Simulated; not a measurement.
Species: Po+. Configuration: [Hg] 6p2 5f1 (not the ground configuration). Method: scalar-relativistic Kohn-Sham, r2SCAN, spin-polarised, spherical densities, finite nucleus; open shells are filled with parallel spins first (spin-orbit coupling, left out, can overturn this in heavy ions); meta-GGA in the generalised Kohn-Sham scheme; Fermi nuclear charge, rms radius 5.5628 fm; computed with a radial shooting solver on a logarithmic mesh with Libxc functionals.

Local quantities along the radius. ELF = 1/(1 + alpha^2) is the electron localisation function; alpha = (tau - tau_W)/tau_unif compares the Pauli kinetic energy density with that of the uniform gas (summed over spins). tau is taken from the large components.

| r (bohr) | ELF | alpha |
|---|---|---|
| 0.001654 | 0.999 | 0.02724 |
| 0.001957 | 0.999 | 0.02995 |
| 0.002333 | 0.999 | 0.03370 |
| 0.00276 | 0.999 | 0.03846 |
| 0.003265 | 0.998 | 0.04489 |
| 0.003862 | 0.997 | 0.05376 |
| 0.004568 | 0.996 | 0.06628 |
| 0.005404 | 0.993 | 0.08449 |
| 0.006444 | 0.987 | 0.1134 |
| 0.007623 | 0.976 | 0.1566 |
| 0.009018 | 0.952 | 0.2256 |
| 0.01067 | 0.897 | 0.3381 |
| 0.01262 | 0.787 | 0.5198 |
| 0.01505 | 0.604 | 0.8091 |
| 0.0178 | 0.431 | 1.148 |
| 0.02106 | 0.341 | 1.392 |
| 0.02491 | 0.354 | 1.350 |
| 0.02946 | 0.464 | 1.075 |
| 0.03513 | 0.621 | 0.7810 |
| 0.04156 | 0.722 | 0.6205 |
| 0.04916 | 0.738 | 0.5952 |
| 0.05816 | 0.656 | 0.7236 |
| 0.0688 | 0.484 | 1.033 |
| 0.08204 | 0.353 | 1.354 |
| 0.09705 | 0.401 | 1.224 |
| 0.1148 | 0.576 | 0.8585 |
| 0.1358 | 0.701 | 0.6524 |
| 0.1606 | 0.681 | 0.6845 |
| 0.19 | 0.479 | 1.044 |
| 0.2266 | 0.290 | 1.564 |
| 0.2681 | 0.398 | 1.230 |
| 0.3171 | 0.634 | 0.7593 |
| 0.3751 | 0.719 | 0.6250 |
| 0.4437 | 0.646 | 0.7404 |
| 0.5291 | 0.430 | 1.152 |
| 0.6259 | 0.310 | 1.490 |
| 0.7404 | 0.443 | 1.121 |
| 0.8758 | 0.634 | 0.7594 |
| 1.036 | 0.659 | 0.7189 |
| 1.235 | 0.552 | 0.9011 |
| 1.461 | 0.422 | 1.171 |
| 1.729 | 0.381 | 1.274 |
| 2.045 | 0.459 | 1.086 |
| 2.419 | 0.563 | 0.8804 |
| 2.885 | 0.541 | 0.9219 |
| 3.412 | 0.265 | 1.664 |
| 4.037 | 0.038 | 5.027 |
| 4.775 | 0.009 | 10.61 |
| 5.649 | 0.010 | 9.965 |
| 6.682 | 0.016 | 7.897 |
| 7.968 | 0.020 | 7.080 |
| 9.426 | 0.018 | 7.412 |
| 11.15 | 0.011 | 9.279 |
| 13.19 | 0.005 | 14.57 |
| 15.6 | 0.001 | 30.01 |
| 18.6 | 0.000 | 88.73 |
| 22.01 | 0.000 | 351.0 |

On this mesh the ELF has minima near r = 0.021, 0.082, 0.23, 0.63, 1.7 bohr, which separate the shells, and maxima near 0.049 (0.74), 0.14 (0.70), 0.38 (0.72), 1.0 (0.66), 2.4 (0.56).

Run time: the calculation behind this took 0.24 s of wall time on one thread of AMD EPYC 7R43. The host was shared, so the time is rough.
